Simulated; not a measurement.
Several starts with the same atoms were relaxed. [ZrFCl2]+. Multiplicity 1 throughout.

Method: PBE0-D3(BJ)/def2-TZVP with def2 ECPs, restricted as run.

```tsv
	start	first stationary point	final structure	point group	ΔE (kcal/mol)
A	pyramidal, angles summing to 284°	minimum	same bonds, pyramidal, angles summing to 327°	Cs	0.0
B	trigonal planar	first-order saddle (C2v; trigonal planar; against the end: sorted bond angles differing by up to 11°)	same bonds, pyramidal, angles summing to 327°	Cs	0.0
C	T-shaped, trans Cl/Cl	first-order saddle (C2v; trigonal planar; against the end: sorted bond angles differing by up to 11°)	same bonds, pyramidal, angles summing to 327°	Cs	0.0
D	T-shaped, trans Cl/F	first-order saddle (C2v; trigonal planar; against the end: sorted bond angles differing by up to 11°)	same bonds, pyramidal, angles summing to 327°	Cs	0.0
```

A symmetric start tends to keep its symmetry and may stop on a saddle point; such points were followed down their imaginary modes. ΔE is the electronic energy of the final structure above the lowest one found. Bonds are judged by distance (1.2 times the sum of covalent radii, 1.32 for bridging hydrogen, 1.5 where pieces are held stiffly; atoms across a flat four-ring of two O, N, S or halogen bridges, and doubly bridged s-block atoms, are not joined). A few starts can't show that the lowest structure is among them.
